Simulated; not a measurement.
A set of 12 reactions (redistribution), with CCSD(T)/CBS values in kJ/mol:

```
                                                                                                         reaction      ΔE
                                  `N[SiH](Cl)[GeH3]` + `N[SiH2]C[SiH2]N` → `N[SiH2][GeH3]` + `N[SiH2]C[SiH](N)Cl`   -11.9
`[OH][Al]([SiH3])[Cl]` + `[O]=[W]([F])([Cl])([Cl])[Cl]` → `[OH][Al]([F])[SiH3]` + `[O]=[W]([Cl])([Cl])([Cl])[Cl]`   -10.4
                                 `CO[SiH](F)[O][GeH3]` + `[OH][SnH2][F]` → `O[SiH](F)[O][GeH3]` + `C[O][SnH2][F]`     1.8
                            `F[CH](F)[SnH2][SH]` + `[SiH3][AlH][PH2]` → `[PH2][SnH2][SH]` + `F[CH](F)[AlH][SiH3]`    -2.0
                                                `BO[SiH3]` + `OB([SiH3])O[SiH3]` → `[SiH3]OBO[SiH3]` + `OB[SiH3]`    -5.2
                                           `ClC1=N[SiH2]1` + `NC([SiH3])[SeH]` → `N[SiH]1N=C1Cl` + `[SiH3]C[SeH]`  -164.0
                                                        `OB(Cl)C[SiH3]` + `CNB(F)F` → `CNB(F)[SiH3]` + `OB(Cl)CF`   290.4
                                        `BO[SiH](N)[SiH3]` + `S[CH2][GeH3]` → `N[SiH]([SiH3])S` + `BO[CH2][GeH3]`    82.7
                               `N[SiH](Cl)[GeH3]` + `F[SiH2][O][GeH3]` → `N[SiH2][GeH3]` + `F[SiH2][O][GeH2][Cl]`    32.8
                                                  `B[CH2][SnH2][F]` + `FC[SiH2]BS` → `FC[SiH2][SnH2][F]` + `BCBS`   -33.5
                                                  `B[SiH](B)O` + `C[S][AlH][F]` → `[BH2][AlH][S]C` + `B[SiH](O)F`    46.6
                              `C[O][Sn]([NH2])([F])[F]` + `CO[SiH2]C#N` → `C[O][SnH]([NH2])[F]` + `CO[SiH](F)C#N`   -95.6
```

Program: an electronic-structure code. Geometries: PBE0-D4/def2-TZVP. ΔE: electronic, gas phase. CCSD(T)/CBS is the MP2 limit (def2-TZVPP, def2-QZVPP) plus CCSD(T) − MP2 in def2-TZVPP, frozen cores. This one scheme is used for every species. DFT in def2-TZVPP. B3LYP here is the variant with VWN-RPA as its local correlation; programs differ in this. def2 core potentials past Kr. For Ge, Se, Sn, W outer-core shells are correlated without core-valence functions, which leaves a few kJ/mol of doubt a bond. Scalar relativity is left out up to krypton. One conformer a species, not always the lowest. Close contacts that the SMILES don't draw, and that count in the energies: Al···F 1.99 Å in `F[CH](F)[AlH][SiH3]`.

(1) Give the mean, mean absolute and largest difference (level minus CCSD(T)/CBS, kJ/mol) for: PBE-D4, r2SCAN-D4, PBE0-D4, B2PLYP, PBE, r2SCAN, B3LYP, HF/def2-TZVPP, MP2/def2-TZVPP, SCS-MP2/def2-TZVPP, HF/def2-QZVPP, SCS-MP2/def2-QZVPP, HF/CBS(def2), MP2/CBS(def2). (An estimate is asked.)

The largest T1 diagnostic in the set is 0.021, for `[O]=[W]([Cl])([Cl])([Cl])[Cl]` (customary mark 0.02).

CCSD(T)/CBS is a level of theory with its own doubt, and the functionals carry their triple-zeta basis error, so these figures describe this set and don't rank the functionals.

## Answers

(1) The program gave:
| level | mean | mean absolute | largest |
| --- | --- | --- | --- |
| PBE-D4 | -0.3 | 8.1 | -25.1 |
| r2SCAN-D4 | 0.3 | 3.7 | 14.5 |
| PBE0-D4 | -0.4 | 5.2 | -11.8 |
| B2PLYP | -0.8 | 2.0 | -5.6 |
| PBE | -0.5 | 8.7 | -26.4 |
| r2SCAN | 0.3 | 3.8 | 14.9 |
| B3LYP | -1.3 | 4.8 | -13.4 |
| HF/def2-TZVPP | -1.0 | 9.5 | 22.1 |
| MP2/def2-TZVPP | 0.1 | 3.6 | 15.5 |
| SCS-MP2/def2-TZVPP | -0.2 | 2.4 | 6.9 |
| HF/def2-QZVPP | -1.1 | 9.2 | 19.8 |
| SCS-MP2/def2-QZVPP | -0.3 | 2.7 | 7.9 |
| HF/CBS(def2) | -1.1 | 9.2 | 19.5 |
| MP2/CBS(def2) | -0.1 | 4.6 | -16.5 |

Wall-clock times of runs on species here (6 to 15 atoms): PBE-D4/def2-TZVPP single point (46 runs), 0.95 to 10 s each on 2 to 4 threads, plus one NVIDIA H100 GPU for 3 of the runs; PBE0-D4/def2-TZVPP single point (46 runs), 1 to 9.6 s each on 2 to 4 threads, plus one NVIDIA H100 GPU for 3 of the runs; CCSD(T)/def2-QZVPP single point, 6.5 s on one NVIDIA H100 GPU, with 2 threads; MP2/def2-QZVPP single point (45 runs), 3.8 to 55 s each on 2 to 4 threads, plus one NVIDIA H100 GPU for 6 of the runs; CCSD(T)/def2-TZVPP single point (46 runs), 1.7 s to 7.2 min each on 2 to 4 threads, plus one NVIDIA H100 GPU for 8 of the runs; PBE0-D4/def2-TZVP vibrational analysis (33 runs), 25 s to 5.5 min each on 2 to 4 threads, plus one NVIDIA H100 GPU for 3 of the runs. They ran on various AMD EPYC, Arm Neoverse and Intel Xeon processors (where recorded). Some hosts and some GPUs were shared, and the program was a development build.
